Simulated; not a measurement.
Reactions of C2H7BZn (`C[B](C)[ZnH]`).

Program: an electronic-structure code. Geometries: PBE0-D4/def2-TZVP. ΔE: electronic, gas phase. CBS: MP2 limit from def2 TZ/QZ plus the TZ coupled-cluster correction, frozen cores. This one scheme is used for every species. def2 core potentials past Kr. For Sn outer-core shells are correlated without core-valence functions, which leaves a few kJ/mol of doubt a bond. Scalar relativity is left out up to krypton. One conformer a species, not always the lowest.

Task: Order these by ΔE at CCSD(T)/CBS, lowest first. (Best estimate.)
A. `C[B](C)[ZnH]` + `[NH2][SnH2][OH]` → `C[NH][SnH2][OH]` + `C[BH][ZnH]`
B. `C[B](C)[ZnH]` + `C[SiH2]N` → `C[SiH2][NH][ZnH]` + `CBC`
C. `C[B](C)[ZnH]` → `BC[CH2][ZnH]`
D. `C[B](C)[ZnH]` + `C=O` → `CB(C)C=O` + `[ZnH2]`
E. `C[B](C)[ZnH]` + H₂ → `C[BH][ZnH]` + CH₄
F. `C[B](C)[ZnH]` + CH₃NH₂ → `CNB(C)C` + `[ZnH2]`
G. `C[B](C)[ZnH]` + `BNC` → `B[N](C)[ZnH]` + `CBC`
H. `C[B](C)[ZnH]` + CH₃SH → `C[S][ZnH]` + `CBC`

Result: F (-169.8 kJ/mol), H (-120.9 kJ/mol), B (-76.8 kJ/mol), G (-54.2 kJ/mol), D (-32.0 kJ/mol), E (-20.5 kJ/mol), C (+56.4 kJ/mol), A (+84.4 kJ/mol).

Largest T1 diagnostic: 0.016, for `[ZnH2]`.

Wall-clock times of runs on species here (2 to 15 atoms): PBE0-D4/def2-TZVP relaxation (19 runs), 0.15 s to 3.5 min each; PBE0-D4/def2-TZVP vibrational analysis (16 runs), 0.15 s to 4.7 min each. They ran on 2 to 4 threads of various AMD EPYC, Arm Neoverse and Intel Xeon processors (where recorded). Some hosts were shared, and the program was a development build.
